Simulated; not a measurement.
Removal energies from neutral uranium, [Rn] 5f4 7s2, by Delta-SCF beside the eigenvalue of the level emptied. Method: scalar-relativistic Kohn-Sham, LDA (Slater exchange, Perdew-Wang correlation), spin-polarised, spherical densities, finite nucleus; Fermi nuclear charge, rms radius of each element as measured or else 0.836 A^(1/3) + 0.57 fm; computed with a radial shooting solver on a logarithmic mesh with Libxc functionals. Open shells are filled with parallel spins first.

removed from             final configuration  Delta-SCF (eV)  -eigenvalue (eV)
7s                              [Rn] 5f4 7s1           5.990             3.748
5f                              [Rn] 5f3 7s2           6.290             1.488
6p                          [Hg] 5f4 6p5 7s2          24.529            20.413
6s            [Xe] 4f14 5d10 5f4 6s1 6p6 7s2          48.767            44.168

Cost: 5 timed runs behind this took 0.6 to 0.77 s of wall time each (median 0.64 s), on one thread (processor not recorded).
